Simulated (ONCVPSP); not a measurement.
## Lr (Z = 103), ONCV: configuration errors across variants

- Element: Lr (Z = 103)
- Generator: ONCVPSP 4.0.1
- Type: optimised norm-conserving Vanderbilt (ONCV)
- Functional: LDA (Perdew-Wang 92)
- Relativity: scalar-relativistic
- Frozen core: [Xe] 4f14 5d10
- Valence charge: 25
- Reference configuration: 5f14 6s2 6p6 7s1 (charge +2)
- Partial waves: 6s+7s: rc 2.05 bohr, ncon 5, nbas 9, qcut 7.8 1/bohr, 3 projectors, debl 3.9 Ha; 6p: rc 1.85 bohr, ncon 5, nbas 8, qcut 7 1/bohr, 2 projectors, debl 3.9 Ha; d scattering state at 0.02 Ha: rc 1.70 bohr, ncon 3, nbas 8, qcut 4.7 1/bohr, 1 projector; 5f: rc 0.90 bohr, ncon 4, nbas 8, qcut 12.5 1/bohr, 2 projectors, debl 3.4 Ha
- Local potential: polynomial inside 0.85 bohr (lpopt 5, dvloc0 0 Ha)
- Core correction: none

In the d channel the program set the typed energies aside and used 0.050 Ha.

All-electron excitation energies from the reference (eV): (1) 5f14 6s2 6p6 7s2 7p1 -19.148; (2) 5f14 6s2 6p6 7s2 -15.167; (3) 5f14 6s2 6p6 7s0 22.189; (4) 5f14 6s2 6p5 7s2 7p1 18.855.

1 further variants failed, have other tests or too few solved ones, and are left out.

A true bound ghost makes a file unfit for plane-wave use even where its test errors are small: the radial tests pick states by their node count and pass the ghost by.

Errors AE − PS in meV (a dash: test not solved or not reliable):

```tsv
change	(1)	(2)	(3)	(4)	bound ghosts	GHOST(+) flags above zero
base	+12	+9.4	-13	-66	s, p, d	s
p: rc 1.38	+12	+9.4	-13	-67	s, p, d	s
p: rc 1.76	+12	+9.4	-13	-66	s, p, d	s
p: rc 1.96	+12	+9.4	-13	-65	s, p, d	s
p: rc 2.18	+13	+9.3	-13	-66	s, p, d	s
p: rc 2.4	+12	+9.3	-13	-71	s, p, d	s
```

(1) Give the same row for: p: rc 2.66.

Results:

(1) +12, +9.3, -13, -78; bound ghosts: s, p, d; GHOST(+) flags above zero: s.

Run times: 7 timed runs behind this took 8.4 to 8.7 s of wall time each (median 8.6 s), on one thread (processor not recorded).
